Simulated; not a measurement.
A set of 12 reactions (substitution), with CCSD(T)/CBS values in kJ/mol:

| reaction | ΔE |
| --- | --- |
| `COCCOC=O` + H–F → `COCF` + `COC=O` | 25.9 |
| `F[SiH2]C=S` + CH₃SH → `CSC=S` + `F[SiH3]` | -1.3 |
| `O=CCC(=O)C(F)(F)F` + CH₃OH → `COC(=O)C(F)(F)F` + `CC=O` | -58.4 |
| `FC(Cl)Br` + HBr → `ClC(Br)Br` + H–F | -11.6 |
| `N#[C][Ge]([F])([F])[C]#N` + CH₃OH → `COC#N` + `N#[C][GeH]([F])[F]` | 63.1 |
| `C=[CH][In]([F])[Cl]` + HCl → `C=CCl` + `[F][InH][Cl]` | 50.0 |
| `[SiH3]OC1=CC1` + HI → `IC1=CC1` + `O[SiH3]` | -33.7 |
| `N=[CH][AlH][OH]` + `CC(O)F` → `CC(F)OC=N` + `[OH][AlH2]` | 5.2 |
| `CN(C)BF` + `NC[SiH2]N` → `CN[SiH2]CN` + `CNBF` | 22.4 |
| `NCSCO` + `CB(O)S` → `CB(O)SCO` + `NCS` | 22.0 |
| `C=C(F)C(F)(F)F` + `[NH2][AlH2]` → `C=C(F)[NH][AlH2]` + `FC(F)F` | -9.3 |
| `C[CH2][Al]([CH2]C)[CH2]C` + HCl → `CCCl` + `C[CH2][AlH][CH2]C` | 44.3 |

Calculated with an electronic-structure code (gas phase, PBE0-D4/def2-TZVP geometries, no zero-point term in ΔE). CCSD(T)/CBS adds triple-zeta CCSD(T) − MP2 to the extrapolated MP2 energy (def2 sets, frozen cores). This one scheme is used for every species. Functionals use def2-TZVPP. Elements past krypton have def2 core potentials. For Br, Ge, I, In outer-core shells are correlated without core-valence functions, which leaves a few kJ/mol of doubt a bond. Scalar relativity is left out up to krypton. Each species was taken in one conformer, which may not be the lowest.

**Question.** Give the mean, mean absolute and largest difference (level minus CCSD(T)/CBS, kJ/mol) for: PBE0-D4, B2PLYP, PBE, r2SCAN, PBE0, HF/def2-TZVPP, CCSD/def2-TZVPP, CCSD(T)/def2-TZVPP, HF/def2-QZVPP, MP2/def2-QZVPP, SCS-MP2/def2-QZVPP, HF/CBS(def2), MP2/CBS(def2), CCSD/CBS(def2). (Best estimate.)

**Answer.** The calculation gave: 
```csv
level,mean,mean absolute,largest
PBE0-D4,-4.8,9.6,-19.5
B2PLYP,-4.3,8.1,-17.1
PBE,-7.4,12.8,-25.1
r2SCAN,-5.9,12.3,22.8
PBE0,-5.7,11.2,-21.0
HF/def2-TZVPP,-4.4,15.5,34.2
CCSD/def2-TZVPP,1.1,3.7,10.9
CCSD(T)/def2-TZVPP,0.6,2.7,7.6
HF/def2-QZVPP,-4.6,15.5,34.0
MP2/def2-QZVPP,-1.9,4.8,-12.3
SCS-MP2/def2-QZVPP,-2.0,2.7,-5.0
HF/CBS(def2),-4.6,15.5,-34.0
MP2/CBS(def2),-2.1,5.0,-15.4
CCSD/CBS(def2),0.5,1.6,4.8
```

The largest T1 diagnostic in the set is 0.016, for `CSC=S` (customary mark 0.02).

CCSD(T)/CBS is a level of theory with its own doubt, and the functionals carry their triple-zeta basis error, so these figures describe this set and don't rank the functionals.

Wall times of runs on species here (2 to 22 atoms): PBE0-D4/def2-TZVPP single point (45 runs), 0.15 to 11 s each on 2 to 4 threads, plus one NVIDIA H100 GPU for 5 of the runs; MP2/def2-QZVPP single point (31 runs), 3.1 to 53 s each on 2 to 4 threads, plus one NVIDIA H100 GPU for 5 of the runs; PBE0-D4/def2-TZVP relaxation (45 runs), 0.65 to 64 s each on 2 to 4 threads, plus one NVIDIA H100 GPU for 5 of the runs; PBE0-D4/def2-TZVP vibrational analysis (35 runs), 1.2 s to 5 min each on 2 to 4 threads, plus one NVIDIA H100 GPU for 2 of the runs. They ran on various AMD EPYC, Arm Neoverse and Intel Xeon processors (where recorded). Some hosts and some GPUs were shared with other jobs. The program was a development build.
